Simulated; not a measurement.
Results of a calculation; reference values are marked as such.
Species: Bh I. Configuration: [Rn] 5f14 6d4.5 7s2 7p0.5 (fractional occupations, a model configuration).

Level of theory: Dirac Kohn-Sham, PBE, spin-unpolarised, spherical densities, finite nucleus; open shells fill j = l - 1/2 first; Fermi nuclear charge, rms radius 5.97 fm (estimated from 0.836 A^(1/3) + 0.57 fm) (a radial shooting solver on a logarithmic mesh with Libxc functionals).

Energy parts (hartree):
part                        energy
total                  -41792.7503
kinetic                 56862.9862
electron-nucleus      -113158.2475
Hartree                 15143.1879
exchange-correlation     -640.6769

Orbitals (lengths in bohr, moments of r in powers of bohr; <r^-3> diverges for s and p1/2):
| orbital | occ. | eigenvalue (hartree) | <r^-3> |
|---|---|---|---|
| 1s1/2 | 2 | -6219.711 | - |
| 2s1/2 | 2 | -1235.996 | - |
| 2p1/2 | 2 | -1201.445 | - |
| 2p3/2 | 4 | -893.1026 | 62090 |
| 3s1/2 | 2 | -326.5852 | - |
| 3p1/2 | 2 | -309.9697 | - |
| 3p3/2 | 4 | -236.2092 | 16500 |
| 3d3/2 | 4 | -210.1537 | 2980 |
| 3d5/2 | 6 | -196.8394 | 2063 |
| 4s1/2 | 2 | -90.58430 | - |
| 4p1/2 | 2 | -82.59847 | - |
| 4p3/2 | 4 | -61.98077 | 4727 |
| 4d3/2 | 4 | -49.49038 | 827.3 |
| 4d5/2 | 6 | -46.00397 | 553.5 |
| 4f5/2 | 6 | -29.56710 | 148.0 |
| 4f7/2 | 8 | -28.56215 | 135.2 |
| 5s1/2 | 2 | -22.18907 | - |
| 5p1/2 | 2 | -18.72696 | - |
| 5p3/2 | 4 | -13.06220 | 1290 |
| 5d3/2 | 4 | -8.01014 | 199.5 |
| 5d5/2 | 6 | -7.18956 | 130.5 |
| 5f5/2 | 6 | -1.40509 | 23.04 |
| 5f7/2 | 8 | -1.25512 | 20.53 |
| 6s1/2 | 2 | -3.56552 | - |
| 6p1/2 | 2 | -2.42332 | - |
| 6p3/2 | 4 | -1.40929 | 212.2 |
| 6d3/2 | 4 | -0.21630 | 15.82 |
| 6d5/2 | 0.5 | -0.15559 | 9.128 |
| 7s1/2 | 2 | -0.28095 | - |
| 7p1/2 | 0.5 | -0.09697 | - |
| 7p3/2 | 0 | -0.04095 | 9.857 |

The highest occupied level is 7p1/2 at -2.639 eV. The electron density at the nucleus is 2.244e+07 e/bohr^3. Summed over all electrons, <r^2> = 87.70 bohr^2, which gives a Langevin (diamagnetic) susceptibility term of -69.5 x 10^-6 cm^3/mol. The density falls to 0.001 e/bohr^3 at r = 4.80 bohr.

Cost: the calculation behind this took 0.25 s (wall time) on one thread (processor not recorded).
